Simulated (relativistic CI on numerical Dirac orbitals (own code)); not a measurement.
# Electric-dipole transitions in Db80+

These numbers are calculated, not measured: Dirac-Coulomb-Breit CI, KLI orbitals optimised for each configuration, model QED (radiative potential, 1s self-energy scaled to tabulated hydrogen-like ionisation energies), unscaled Slater integrals (own radial code, finite nucleus).

Configurations in the expansion (outside the closed core [Ne]): 3s²3p⁶3d⁷, 3s²3p⁵3d⁸, 3s²3p⁴3d⁹, 3s3p⁶3d⁸, 3p⁶3d⁹, 3s3p⁵3d⁹, 3s²3p⁶3d⁶4s, 3s²3p⁶3d⁶4p, 3s²3p⁴3d⁸4s, 3s²3p⁶3d⁶4d, 3s²3p⁵3d⁷4s, 3s²3p⁶3d⁶4f, 3s²3p⁴3d⁸4p, 3s²3p⁶3d⁵4s², 3s²3p⁵3d⁷4p, 3s²3p⁶3d⁶5s. Levels of other configurations are missing.

| λ vac (Å) | Lower | Upper | A (s⁻¹) | E lower (eV) | E upper (eV) |
| --- | --- | --- | --- | --- | --- |
| 2.8756 | 3s²3p⁶3d⁷ ²D5/2 [3] | 3s²3p⁶3d⁶4p ²F°7/2 [168] | 4.95e+13 | 35.27 | 4346.90 |
| 2.8792 | 3s²3p⁶3d⁷ ⁴F9/2 [1] | 3s²3p⁶3d⁶4p ²H°11/2 [157] | 6.06e+13 | 0.00 | 4306.27 |
| 2.8802 | 3s²3p⁶3d⁷ ⁴F9/2 [1] | 3s²3p⁶3d⁶4p ⁴F°9/2 [156] | 5.40e+13 | 0.00 | 4304.77 |
| 2.8852 | 3s²3p⁶3d⁷ ⁴F9/2 [1] | 3s²3p⁶3d⁶4p ⁴D°7/2 [151] | 4.58e+13 | 0.00 | 4297.29 |
| 4.8620 | 3s²3p⁵3d⁸ ²G°7/2 [45] | 3s²3p⁴3d⁹ ²D5/2 [141] | 1.22e+14 | 1677.67 | 4227.74 |
| 4.8704 | 3s²3p⁶3d⁷ ⁴F5/2 [13] | 3s²3p⁵3d⁸ ²D°5/2 [70] | 4.77e+13 | 723.39 | 3269.05 |
| 4.8768 | 3s²3p⁶3d⁷ ²H9/2 [15] | 3s²3p⁵3d⁸ ²F°7/2 [71] | 7.61e+13 | 734.92 | 3277.23 |
| 4.9006 | 3s²3p⁶3d⁷ ²G7/2 [16] | 3s²3p⁵3d⁸ ²D°5/2 [70] | 6.74e+13 | 739.06 | 3269.05 |
| 4.9036 | 3s²3p⁵3d⁸ ²G°9/2 [40] | 3s²3p⁴3d⁹ ²F7/2 [99] | 9.54e+13 | 1338.73 | 3867.16 |
| 4.9103 | 3s²3p⁶3d⁷ ⁴F9/2 [5] | 3s²3p⁵3d⁸ ²G°9/2 [61] | 3.42e+13 | 364.63 | 2889.59 |
| 4.9175 | 3s²3p⁶3d⁷ ⁴P3/2 [6] | 3s²3p⁵3d⁸ ²P°3/2 [62] | 3.96e+13 | 373.76 | 2895.03 |
| 4.9194 | 3s²3p⁶3d⁷ ²D3/2 [28] | 3s²3p⁵3d⁸ ²D°3/2 [80] | 1.13e+14 | 1100.83 | 3621.14 |
| 4.9207 | 3s²3p⁶3d⁷ ⁴F7/2 [4] | 3s²3p⁵3d⁸ ⁴D°7/2 [60] | 3.20e+13 | 356.71 | 2876.33 |
| 4.9220 | 3s²3p⁵3d⁸ ²H°11/2 [34] | 3s²3p⁴3d⁹ ²G9/2 [95] | 1.12e+14 | 1305.75 | 3824.71 |
| 4.9340 | 3s²3p⁶3d⁷ ²H11/2 [7] | 3s²3p⁵3d⁸ ²G°9/2 [61] | 7.79e+13 | 376.72 | 2889.59 |
| 4.9363 | 3s²3p⁶3d⁷ ⁴F9/2 [5] | 3s²3p⁵3d⁸ ⁴D°7/2 [60] | 3.18e+13 | 364.63 | 2876.33 |
| 4.9380 | 3s²3p⁶3d⁷ ²F7/2 [10] | 3s²3p⁵3d⁸ ²F°5/2 [63] | 6.30e+13 | 391.47 | 2902.29 |
| 4.9459 | 3s²3p⁶3d⁷ ²D3/2 [12] | 3s²3p⁵3d⁸ ²P°1/2 [64] | 1.03e+14 | 428.66 | 2935.45 |
| 4.9619 | 3s²3p⁶3d⁷ ⁴P5/2 [8] | 3s²3p⁵3d⁸ ⁴D°7/2 [60] | 3.88e+13 | 377.59 | 2876.33 |
| 4.9676 | 3s²3p⁶3d⁷ ²D5/2 [18] | 3s²3p⁵3d⁸ ²F°7/2 [71] | 3.90e+13 | 781.36 | 3277.23 |
| 4.9718 | 3s²3p⁶3d⁷ ²H9/2 [15] | 3s²3p⁵3d⁸ ²H°9/2 [69] | 4.60e+13 | 734.92 | 3228.68 |
| 5.1999 | 3s²3p⁴3d⁹ ⁴F9/2 [50] | 3s3p⁵3d⁹ ²F°7/2 [144] | 9.35e+13 | 1876.52 | 4260.86 |
| 5.2246 | 3s²3p⁵3d⁸ ⁴F°9/2 [22] | 3s3p⁶3d⁸ ²F7/2 [75] | 3.58e+13 | 937.80 | 3310.87 |
| 5.2256 | 3s²3p⁵3d⁸ ²F°7/2 [21] | 3s3p⁶3d⁸ ²D5/2 [74] | 6.47e+13 | 930.22 | 3302.85 |
| 5.2289 | 3s²3p⁵3d⁸ ⁴G°11/2 [19] | 3s3p⁶3d⁸ ⁴F9/2 [72] | 8.23e+13 | 908.61 | 3279.74 |
| 5.2415 | 3s²3p⁵3d⁸ ⁴G°9/2 [29] | 3s3p⁶3d⁸ ⁴F7/2 [81] | 6.96e+13 | 1276.36 | 3641.79 |
| 5.2512 | 3s²3p⁵3d⁸ ⁴F°7/2 [30] | 3s3p⁶3d⁸ ⁴F5/2 [82] | 5.71e+13 | 1285.34 | 3646.41 |
| 5.2605 | 3s²3p⁵3d⁸ ²H°11/2 [34] | 3s3p⁶3d⁸ ²G9/2 [84] | 5.01e+13 | 1305.75 | 3662.65 |
| 5.2941 | 3s²3p⁵3d⁸ ⁴F°9/2 [22] | 3s3p⁶3d⁸ ⁴F9/2 [72] | 3.77e+13 | 937.80 | 3279.74 |
| 5.3201 | 3s²3p⁵3d⁸ ²F°7/2 [24] | 3s3p⁶3d⁸ ²F7/2 [75] | 3.56e+13 | 980.38 | 3310.87 |
| 5.3780 | 3s²3p⁴3d⁹ ⁴F9/2 [50] | 3s3p⁵3d⁹ ⁴F°9/2 [137] | 5.21e+13 | 1876.52 | 4181.92 |
| 12.647 | 3s²3p⁶3d⁷ ⁴F9/2 [1] | 3s²3p⁵3d⁸ ²F°7/2 [24] | 9.77e+12 | 0.00 | 980.38 |
| 12.738 | 3s²3p⁶3d⁷ ⁴F7/2 [4] | 3s²3p⁵3d⁸ ²D°5/2 [37] | 4.82e+12 | 356.71 | 1330.04 |
| 12.792 | 3s²3p⁶3d⁷ ⁴F9/2 [5] | 3s²3p⁵3d⁸ ²G°7/2 [38] | 7.83e+12 | 364.63 | 1333.87 |
| 12.847 | 3s²3p⁶3d⁷ ²D5/2 [3] | 3s²3p⁵3d⁸ ²P°3/2 [27] | 7.25e+12 | 35.27 | 1000.39 |
| 12.888 | 3s²3p⁶3d⁷ ²H11/2 [7] | 3s²3p⁵3d⁸ ²G°9/2 [40] | 7.87e+12 | 376.72 | 1338.73 |
| 12.901 | 3s²3p⁵3d⁸ ²F°7/2 [24] | 3s²3p⁴3d⁹ ²D5/2 [54] | 1.24e+13 | 980.38 | 1941.40 |
| 12.904 | 3s²3p⁶3d⁷ ⁴P5/2 [8] | 3s²3p⁵3d⁸ ⁴S°3/2 [39] | 7.81e+12 | 377.59 | 1338.38 |
| 13.055 | 3s²3p⁶3d⁷ ²D5/2 [3] | 3s²3p⁵3d⁸ ²D°5/2 [26] | 4.97e+12 | 35.27 | 984.99 |
| 13.151 | 3s²3p⁶3d⁷ ²H9/2 [15] | 3s²3p⁵3d⁸ ²G°7/2 [45] | 5.30e+12 | 734.92 | 1677.67 |
| 13.208 | 3s²3p⁵3d⁸ ⁴F°9/2 [22] | 3s²3p⁴3d⁹ ⁴F9/2 [50] | 4.85e+12 | 937.80 | 1876.52 |
| 13.221 | 3s²3p⁶3d⁷ ⁴F9/2 [1] | 3s²3p⁵3d⁸ ⁴F°9/2 [22] | 4.91e+12 | 0.00 | 937.80 |
| 13.346 | 3s²3p⁶3d⁷ ²H11/2 [7] | 3s²3p⁵3d⁸ ²H°11/2 [34] | 2.01e+12 | 376.72 | 1305.75 |
| 13.351 | 3s²3p⁶3d⁷ ⁴F7/2 [4] | 3s²3p⁵3d⁸ ⁴F°7/2 [30] | 2.21e+12 | 356.71 | 1285.34 |
| 13.436 | 3s²3p⁶3d⁷ ²F7/2 [10] | 3s²3p⁵3d⁸ ²G°7/2 [36] | 3.33e+12 | 391.47 | 1314.27 |

Terms are leading LS components. Brackets give the number of a level in order of energy, since labels repeat. The list gives strong lines, with weight on those to low levels, without lines whose two gauges differ by over a factor of 2.5, among the lowest 200 of 2739 levels, so that lines to higher ones, which can be the strongest, are missing. Levels whose partners in the same complex of configurations lie outside the list can be far off, and so can their lines. Rates are taken at the computed energies, electric ones in the length gauge.

At this charge energies of transitions that change n are usually good to better than 1 %, and those within a shell (Δn = 0) to a few per cent.

LS names give the leading component of a level, which can be under half, so a name can repeat, a term be missing and a line seem to break the LS rules.

Cost: the calculation behind this took 1.1 s of wall time on one thread (processor not recorded).
